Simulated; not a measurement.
Species: the caesium ion Cs+. Configuration: [Kr] 4d10 5s2 5p5 6s1 (not the ground configuration).

All-electron calculation, scalar-relativistic Kohn-Sham, BP86, spin-polarised, spherical densities, point nucleus; open shells are filled with parallel spins first (spin-orbit coupling, left out, can overturn this in heavy ions). Program: a radial shooting solver on a logarithmic mesh with Libxc functionals.

Energy parts (eV):
part                      energy
total                 -211910.66
kinetic                223279.98
electron-nucleus      -512236.58
Hartree                 82296.25
exchange-correlation    -5250.31

Orbitals (lengths in bohr, moments of r in powers of bohr):
| orbital | occ. | eigenvalue (eV) | <r> | <1/r> | <r^4> |
|---|---|---|---|---|---|
| 1s up | 1 | -35816.96 | 0.02611 | 59.41 | 2.244e-06 |
| 1s down | 1 | -35816.90 | 0.02611 | 59.41 | 2.244e-06 |
| 2s up | 1 | -5627.078 | 0.1121 | 13.65 | 0.0003776 |
| 2s down | 1 | -5627.049 | 0.1121 | 13.65 | 0.0003776 |
| 2p up | 3 | -5048.839 | 0.09820 | 13.00 | 0.0002742 |
| 2p down | 3 | -5048.793 | 0.09820 | 13.00 | 0.0002742 |
| 3s up | 1 | -1178.249 | 0.2990 | 4.917 | 0.01583 |
| 3s down | 1 | -1178.200 | 0.2990 | 4.917 | 0.01583 |
| 3p up | 3 | -992.1817 | 0.2970 | 4.668 | 0.01659 |
| 3p down | 3 | -992.1267 | 0.2970 | 4.668 | 0.01658 |
| 3d up | 5 | -719.0599 | 0.2735 | 4.423 | 0.01417 |
| 3d down | 5 | -719.0074 | 0.2735 | 4.423 | 0.01417 |
| 4s up | 1 | -230.7999 | 0.6946 | 2.018 | 0.4338 |
| 4s down | 1 | -230.6896 | 0.6945 | 2.018 | 0.4334 |
| 4p up | 3 | -171.3061 | 0.7393 | 1.855 | 0.5837 |
| 4p down | 3 | -171.1911 | 0.7391 | 1.855 | 0.5824 |
| 4d up | 5 | -84.7345 | 0.8363 | 1.584 | 1.105 |
| 4d down | 5 | -84.5737 | 0.8351 | 1.586 | 1.095 |
| 5s up | 1 | -36.6524 | 1.711 | 0.7674 | 16.07 |
| 5s down | 1 | -35.8670 | 1.708 | 0.7697 | 15.95 |
| 5p up | 3 | -22.9044 | 2.010 | 0.6458 | 32.49 |
| 5p down | 2 | -22.0632 | 2.006 | 0.6473 | 32.29 |
| 6s up | 1 | -7.8358 | 4.386 | 0.2874 | 663.5 |
| 5d up | 0 | -7.2312 | 3.260 | 0.3939 | 268.0 |
| 5d down | 0 | -6.3770 | 3.309 | 0.3900 | 298.7 |
| 6p up | 0 | -5.2207 | 5.354 | 0.2350 | 1491 |

The highest occupied level is 6s up at -7.836 eV. The density falls to 0.001 e/bohr^3 at r = 4.79 bohr. Summed over all electrons, <r^2> = 65.66 bohr^2, which gives a Langevin (diamagnetic) susceptibility term of -52 x 10^-6 cm^3/mol. Spin moment in Bohr magnetons: 2.

Run on one thread of a shared host, so times are rough (Intel(R) Xeon(R) Platinum 8375C CPU @ 2.90GHz): 0.26 s of CPU time, 0.26 s wall, 14 iterations on 2648 mesh points.
